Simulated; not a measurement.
P VIII, 8 electrons, occupied as [He] 2s2 2p(1/2: 1, 3/2: 3). Calculated with a radial shooting solver on a logarithmic mesh with Libxc functionals: Dirac Kohn-Sham, PBE, spin-unpolarised, spherical densities, finite nucleus; Fermi nuclear charge, rms radius 3.1889 fm.

Radial electron density D(r) = 4 pi r^2 rho(r):

```
   r/bohr * D(r) (the largest magnitude, 17, reaches the edge; | marks zero)
 0.003672 |*
 0.004074 |*
 0.004485 | *
 0.004936 | *
 0.005477 | *
 0.006029 |  *
 0.006637 |  *
 0.007364 |   *
 0.008106 |    *
 0.008923 |     *
 0.009901 |      *
   0.0109 |       *
    0.012 |        *
  0.01331 |          *
  0.01465 |            *
  0.01613 |              *
   0.0179 |                *
   0.0197 |                   *
  0.02169 |                     *
  0.02406 |                         *
  0.02649 |                            *
  0.02916 |                               *
  0.03235 |                                   *
  0.03561 |                                      *
   0.0392 |                                          *
  0.04349 |                                             *
  0.04788 |                                                *
   0.0527 |                                                   *
  0.05848 |                                                     *
  0.06437 |                                                      *
  0.07085 |                                                      *
  0.07862 |                                                     *
  0.08654 |                                                   *
  0.09526 |                                                 *
   0.1057 |                                             *
   0.1164 |                                          *
   0.1281 |                                      *
   0.1421 |                                  *
   0.1564 |                                *
   0.1722 |                              *
   0.1911 |                             *
   0.2103 |                              *
   0.2315 |                                *
   0.2569 |                                  *
   0.2828 |                                     *
   0.3113 |                                       *
   0.3454 |                                        *
   0.3802 |                                        *
   0.4185 |                                       *
   0.4643 |                                   *
   0.5111 |                               *
   0.5626 |                          *
   0.6243 |                   *
   0.6872 |              *
   0.7564 |          *
   0.8394 |      *
   0.9239 |   *
    1.017 | *
    1.128 |*
    1.242 *
    1.367 *
    1.517 *
     1.67 *
```

D(r) has 2 maxima, at r = 0.0686, 0.359 bohr, and minima at 0.190 bohr, inside which lie 2.23 electrons.

Run time: the run behind this took 0.06 s on one thread (processor not recorded).
